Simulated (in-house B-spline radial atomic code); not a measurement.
A run on Zr- that did not converge. Method: scalar-relativistic (X2C) B97-1, spin-polarised, spherical fractional occupations, exact exchange averaged over the configuration, Fermi nucleus of rms radius 4.2694 fm; computed with an all-electron radial atomic-structure program (B-spline basis).

Command:
```bash
python run_scf.py task.json out
```
Settings (nuclear radius in fm, mass in u):
```
Z                40
configuration    [Kr] 4d3 5s2
hamiltonian      x2c
method           b97_1
spin_polarised   True
nucleus          fermi
rms_radius       4.2694
atomic_mass      89.9047
speed_of_light   137.035999084
exact_exchange   averaged over the configuration
```

First and last ten iterations of the last attempt (damped for 15 steps, keeping 80 % of the old Fock matrix, then DIIS):
```
 iter        energy (Eh)    residual
    1       -3596.274885    4.20e-01
    2       -3596.417814    1.58e-01
    3       -3597.291410    9.57e-02
    4       -3597.731556    6.18e-02
    5       -3597.948402    3.89e-02
    6       -3598.051657    2.66e-02
    7       -3598.098206    1.68e-02
    8       -3598.117601    1.13e-02
    9       -3598.125506    7.23e-03
   10       -3597.014587    5.65e-02
  111       -3596.932297    5.96e-02
  112       -3598.126016    4.08e-03
  113       -3596.979881    5.85e-02
  114       -3596.980265    5.85e-02
  115       -3596.978763    5.86e-02
  116       -3596.978231    5.86e-02
  117       -3596.981492    5.86e-02
  118       -3596.981014    5.86e-02
  119       -3596.981012    5.86e-02
  120       -3596.978622    5.88e-02
 not converged after 120 iterations
```

The smallest residual met was 1.7e-03; the threshold is about 4e-07. No energy from this run should be used. Run time, properties included: 8.1 s on 1 thread of Arm Neoverse N1, on a shared host.
